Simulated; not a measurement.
Values are calculated unless marked as measured or tabulated.
Correlation energies from several functionals, in hartree. Species: He [He]; Ar [Ar]; Lu+ [Xe] 4f14 6s2; Sr [Kr] 5s2. Level of theory: non-relativistic Kohn-Sham, r2SCAN, spin-polarised, spherical densities, point nucleus; meta-GGA in the generalised Kohn-Sham scheme (a radial shooting solver on a logarithmic mesh with Libxc functionals). Every spin shell is full or empty, so the densities are truly spherical. Functionals are evaluated on that one density, not self-consistently.

functional         He        Ar      Lu+       Sr
PW92         -0.11213   -1.4244  -7.1838  -3.4405
PZ           -0.11194   -1.4225  -7.1880  -3.4389
Wigner      -0.095725  -0.93022  -3.7778  -1.9968
Chachiyo     -0.10909   -1.3986  -7.1023  -3.3918
PBE         -0.041449  -0.70600  -4.1680  -1.8498
PBEsol      -0.052005  -0.81843  -4.6799  -2.1139
P86         -0.043333  -0.80136  -4.6986  -2.1127
TPSS        -0.042621  -0.71040  -4.1687  -1.8542
revTPSS     -0.045725  -0.72755  -4.2077  -1.8837
SCAN        -0.037809  -0.69140  -4.2328  -1.8536
r2SCAN      -0.037809  -0.69787  -4.2500  -1.8688
B95         -0.041849  -0.81696  -5.1759  -2.2312
Tao-Mo      -0.028791  -0.65157  -4.0693  -1.7694

Timing: 4 timed runs behind this took 0.08 to 0.32 s of wall time each, on one thread (processor not recorded).
